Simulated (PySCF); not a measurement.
# Stationary points of AtO₄⁻

All numbers come from PySCF, PBE0, basis At def2-SVPD with ECP60, O def2-SVPD (scalar-relativistic core potentials, no spin–orbit coupling, density fitting).

Relaxations began from a few typed shapes. The search is not exhaustive: other isomers or separated fragments can lie lower, and high-lying points may rest on an excited occupation.

```
   spin  group              bonds                                 angles  imaginary modes (cm⁻¹)  ΔE (kJ/mol)  ΔE with ZPE (kJ/mol)
singlet     Td  At–O 1.948 Å (×4)                     O–At–O 109.5° (×6)                    none          0.0                   0.0
singlet    D4h  At–O 1.980 Å (×4)  O–At–O 90.0° (×4), O–At–O 180.0° (×2)                    206i        230.9                     –
```

The lowest minimum found is the singlet Td: At–O 1.948 Å (×4); O–At–O 109.5° (×6).

Counting electrons, astatine keeps none of its valence electrons outside its bonds, so the VSEPR class is AX4 and the expected shape is tetrahedral (Td), as computed.

For the lowest minimum: no spin–orbit coupling is included, which matters more the heavier the element.

Timing: of two timed runs behind this (inputs of 5 atoms), the shorter took 23 s of wall time and the longer 25 s, on 4 threads of Arm Neoverse V2 (where recorded). Some hosts were shared, so the times are rough.
